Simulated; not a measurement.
Cm3+, configuration [Rn] 5f7. Method: scalar-relativistic Kohn-Sham, PBE, spin-polarised, spherical densities, finite nucleus; open shells are filled with parallel spins first (spin-orbit coupling, left out, can overturn this in heavy ions); Fermi nuclear charge, rms radius 5.8153 fm; computed with a radial shooting solver on a logarithmic mesh with Libxc functionals.

Normalised radial functions P(r) = r R(r), r in bohr:

r         6p down
0.001088   0.0029
0.001256   0.0037
0.001451   0.0046
0.001689   0.0059
0.001951   0.0074
0.002253   0.0092
0.002602   0.0116
0.003029   0.0146
0.003498   0.0182
0.00404    0.0226
0.004703   0.0283
0.005432   0.0349
0.006273   0.0428
0.007303   0.0528
0.008434   0.0640
0.00974    0.0768
0.01134    0.0921
0.0131     0.1078
0.01512    0.1243
0.01761    0.1415
0.02033    0.1559
0.02348    0.1665
0.02734    0.1707
0.03157    0.1649
0.03646    0.1467
0.04245    0.1110
0.04902    0.0608
0.05661   -0.0037
0.06538   -0.0770
0.07612   -0.1532
0.0879    -0.2094
0.1015    -0.2339
0.1182    -0.2097
0.1365    -0.1328
0.1576    -0.0109
0.1835     0.1401
0.2119     0.2641
0.2448     0.3256
0.2849     0.2870
0.3291     0.1463
0.38      -0.0657
0.4424    -0.2988
0.5109    -0.4505
0.5901    -0.4724
0.6869    -0.3289
0.7933    -0.0621
0.9162     0.2656
1.067      0.5909
1.232      0.8121
1.423      0.9137
1.643      0.8939
1.913      0.7695
2.209      0.5971
2.551      0.4161
2.97       0.2518
3.43       0.1377
3.961      0.0652
4.611      0.0248
5.325      0.0082

6p down: eigenvalue -47.870 eV, 4 radial nodes at r = 0.0562, 0.159, 0.364, 0.816 bohr, <r> = 1.67 bohr, 90 % of the charge inside 2.40 bohr.

The calculation behind this took 0.32 s (wall time) on one thread of Arm Neoverse V2. The host was shared with other jobs.
